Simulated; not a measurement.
`[NH2][AlH][AlH2]` + `C=CSC` → `C=[C]([AlH2])SC` + `[NH2][AlH2]` at 298.15 K and 1 bar (formal exchange of groups at the Al–Al bond).

Isolated molecules relaxed with PBE0-D4/def2-TZVP; ΔE leaves out vibrations. CCSD(T)/CBS is the MP2 limit (def2-TZVPP, def2-QZVPP) plus CCSD(T) − MP2 in def2-TZVPP, frozen cores. This one scheme is used for every species. Each species was taken in one conformer, which may not be the lowest.

```
           species  CCSD(T)/CBS energy (Eh)  H − E (kJ/mol)  S (J/(mol·K))
`[NH2][AlH][AlH2]`               -541.74510           140.1          335.3
           `C=CSC`               -515.51530           229.4          313.5
 `C=[C]([AlH2])SC`               -758.12003           244.6          370.5
     `[NH2][AlH2]`               -299.14566           115.0          251.7
```

H − E and S are ideal-gas, rigid-rotor, harmonic terms from PBE0-D4/def2-TZVP, for one conformer and one mirror image of each species. 1 Eh = 2625.50 kJ/mol, R = 8.31446 J/(mol·K).

Task: By hand: ΔE, ΔH, ΔS and ΔG.

Result: ΔE = (-758.12003) + (-299.14566) − (-541.74510) − (-515.51530) = -0.00529 Eh = -13.9 kJ/mol. Δ(H − E) = 244.6 + 115.0 − 140.1 − 229.4 = -9.9, so ΔH = -23.8 kJ/mol. ΔS = 370.5 + 251.7 − 335.3 − 313.5 = -26.6 J/(mol·K). ΔG = -23.8 − 298.15 × (-26.6)/1000 = -15.9 kJ/mol.

Task: By hand: the equilibrium constant, and the temperature at which ΔG would vanish if ΔH and ΔS stayed fixed.

Result: log₁₀ K = −ΔG/(RT ln 10) = 2.8. ΔG = 0 at ΔH/ΔS = 895 K.

ΔH outweighs TΔS. A doubt of 5 kJ/mol in ΔE shifts log₁₀ K by 0.9 here. Other conformers and mirror images would add mixing entropy, several J/(mol·K) or more a flexible species. Modes under 60 cm⁻¹, often nearly free rotors, make the harmonic entropy too high. These are equilibria of isolated gas molecules and say nothing of rates. Largest T1 diagnostic: 0.012 (customary marks: 0.02 for closed shells, 0.045 for open ones).

Wall-clock times of runs on species here (6 to 12 atoms): PBE0-D4/def2-TZVPP single point (4 runs), 1.5 to 3.9 s each on 2 to 4 threads; MP2/def2-QZVPP single point (3 runs), 13 to 31 s each on 2 to 4 threads; CCSD(T)/def2-TZVPP single point (4 runs), 8 s to 2.9 min each on 2 to 4 threads; PBE0-D4/def2-TZVP relaxation (4 runs), 10 to 62 s each on 2 to 4 threads; CCSD(T)/def2-QZVPP single point, 77 s on 2 threads; PBE0-D4/def2-TZVP vibrational analysis (4 runs), 46 s to 3.4 min each on 2 to 4 threads. The processor was Arm Neoverse V1 (where recorded). Some hosts were shared, so the times are rough. The program was a development build.
